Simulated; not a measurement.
Results of a calculation; reference values are marked as such.
Er III, 66 electrons, occupied as [Xe] 4f11 6s1 (not the ground configuration).

Code: a radial shooting solver on a logarithmic mesh with Libxc functionals. Model: scalar-relativistic Kohn-Sham, r2SCAN, spin-polarised, spherical densities, finite nucleus; open shells are filled with parallel spins first (spin-orbit coupling, left out, can overturn this in heavy ions); meta-GGA in the generalised Kohn-Sham scheme; Fermi nuclear charge, rms radius 5.2516 fm.

Energy parts (hartree):
| part | energy |
|---|---|
| total | -13085.5888 |
| kinetic | 14185.3525 |
| electron-nucleus | -32056.8375 |
| Hartree | 5063.2607 |
| exchange-correlation | -277.3645 |

Orbitals (lengths in bohr, moments of r in powers of bohr; <r^-3> diverges for s and p1/2; r(max) is where P^2 peaks):
orbital  occ.  eigenvalue (hartree)   r(max)      <r^4>  <r^-3>      <r>
1s up       1             -2111.907  0.01286  8.656e-07       -  0.02037
1s down     1             -2111.907  0.01286  8.656e-07       -  0.02037
2s up       1             -356.3879  0.07320  0.0001345       -  0.08645
2s down     1             -356.3875  0.07320  0.0001345       -  0.08644
2p up       3             -315.2001  0.05957  0.0001024   14320  0.07673
2p down     3             -315.1994  0.05957  0.0001023   14320  0.07673
3s up       1             -80.91338   0.2070   0.005062       -   0.2251
3s down     1             -80.84927   0.2069   0.005052       -   0.2250
3p up       3             -68.32125   0.2037   0.005359    3094   0.2244
3p down     3             -68.25706   0.2037   0.005346    3098   0.2242
3d up       5             -52.53910   0.1666   0.004224   408.9   0.2039
3d down     5             -52.48970   0.1665   0.004209   409.5   0.2037
4s up       1             -16.91116   0.4739     0.1231       -   0.5079
4s down     1             -16.77566   0.4739     0.1232       -   0.5080
4p up       3             -12.74576   0.4952     0.1624   695.0   0.5383
4p down     3             -12.61124   0.4951     0.1627   693.9   0.5384
4d up       5              -7.14044   0.5116     0.2518   77.67   0.5821
4d down     5              -7.00615   0.5115     0.2538   77.46   0.5827
4f up       7              -1.02325   0.5062      1.562   11.34   0.7608
4f down     4              -0.90063   0.5075      1.797   11.10   0.7777
5s up       1              -2.76553    1.101      4.263       -    1.228
5s down     1              -2.70695    1.110      4.432       -    1.241
5p up       3              -1.76178    1.248      8.479   93.99    1.434
5p down     3              -1.72116    1.260      8.505   90.65    1.443
6s up       1              -0.64589    2.883      178.8       -    3.171
6s down     0              -0.55798    2.941      225.7       -    3.304

The highest occupied level is 6s up at -17.576 eV. The density falls to 0.001 e/bohr^3 at r = 4.14 bohr. The spin density at the nucleus is 65.85 e/bohr^3 (1s 0.34, 2s -0.31, 3s -12.39, 4s 3.77, 5s 15.88, 6s 58.56).

Cost: the run behind this needed 0.4 s on one thread (processor not recorded).
